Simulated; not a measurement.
Reactions of CH₈BNSi₂, SMILES `C[SiH2]B1N[SiH2]1`.

Gas-phase electronic energies from the program, PBE0-D4/def2-TZVP geometries. CCSD(T)/CBS is the MP2 limit (def2-TZVPP, def2-QZVPP) plus CCSD(T) − MP2 in def2-TZVPP, frozen cores. This one scheme is used for every species, atoms too. Functionals use def2-TZVPP. No spin–orbit coupling; open shells (•) take unrestricted orbitals. Spin–orbit coupling would lower the free atoms: a little for B, C, Si. def2 core potentials past Kr. For Se, Te outer-core shells are correlated without core-valence functions, so the limit isn't a true one: a few kJ/mol of doubt a bond, and 10 to 20 or more in all where bonds break to atoms. Scalar relativity is left out up to krypton. One conformer a species, not always the lowest.

| reaction | r2SCAN-D4 (eV) | CCSD(T)/CBS(def2) (eV) |
| --- | --- | --- |
| `C[SiH2]B1N[SiH2]1` + HCl → `ClB1N[SiH2]1` + `C[SiH3]` | -0.89 | -0.84 |
| `C[SiH2]B1N[SiH2]1` + H₂O → `OB1N[SiH2]1` + `C[SiH3]` | -1.09 | -1.00 |
| `C[SiH2]B1N[SiH2]1` → `C[SiH]1[SiH2]B1N` | 0.39 | 0.52 |
| `C[SiH2]B1N[SiH2]1` + H₂ → `B1N[SiH2]1` + `C[SiH3]` | -0.20 | -0.23 |
| `C[SiH2]B1N[SiH2]1` + `CF` → `C[SiH2]F` + `CB1N[SiH2]1` | -2.51 | -2.54 |
| `C[SiH2]B1N[SiH2]1` + `B[SeH]` → `B[Se][SiH2]C` + `B1N[SiH2]1` | -0.64 | -0.69 |
| `C[SiH2]B1N[SiH2]1` → B• + C• + 8 H• + N• + 2 Si• | 46.81 | 46.55 |
| `C[SiH2]B1N[SiH2]1` + `OB(O)[TeH]` → `C[SiH2][Te]B(O)O` + `B1N[SiH2]1` | -0.73 | -0.80 |
| `C[SiH2]B1N[SiH2]1` + `C=NCF` → `FB1N[SiH2]1` + `C=NC[SiH2]C` | -1.75 | -1.79 |
| `C[SiH2]B1N[SiH2]1` + `BNC` → `BN(C)[SiH2]C` + `B1N[SiH2]1` | -0.39 | -0.46 |

Largest T1 diagnostic: 0.015, for `C[SiH]1[SiH2]B1N`.

Wall times of runs on species here (2 to 15 atoms): CCSD(T)/def2-QZVPP single point (5 runs), 0.15 s to 3.2 min each on 2 threads; PBE0-D4/def2-TZVP vibrational analysis (17 runs), 0.15 s to 3.4 min each on 2 to 4 threads. They ran on various AMD EPYC and Arm Neoverse processors (where recorded). Some hosts were shared, and the program was a development build.
